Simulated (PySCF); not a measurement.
**How the electrostatic solvation energy scales with the dielectric constant**

System: H₈NSi₃, charge +1, singlet, at a GFN2-xTB geometry (a state made from the parent by changing its charge). Level: HF/6-31G (PySCF). Sums are taken with unrounded values, so a last digit can differ.

IEF-PCM at a fixed geometry gives E(solvent) - E(gas) = -51.96 kcal/mol in dimethylsulfoxide (ε = 46.826). Other solvents: 2-propanol (ε = 19.264), dichloromethane (ε = 8.93), toluene (ε = 2.3741).

Problem. Estimate the other solvents by scaling with f(ε) = 1 - 1/ε (Born, for a charge).

Solution. f = 0.9786 for dimethylsulfoxide; each estimate is -51.96 × f(ε)/0.9786.
| solvent | f(ε) | estimate (kcal/mol) | IEF-PCM run (kcal/mol) |
|---|---|---|---|
| 2-propanol | 0.9481 | -50.33 | -50.28 |
| dichloromethane | 0.8880 | -47.14 | -46.99 |
| toluene | 0.5788 | -30.73 | -30.35 |
A sphere with this energy has the Born radius q²f/(2|ΔE|) = 3.13 Å. Cavity and dispersion terms are in neither column.
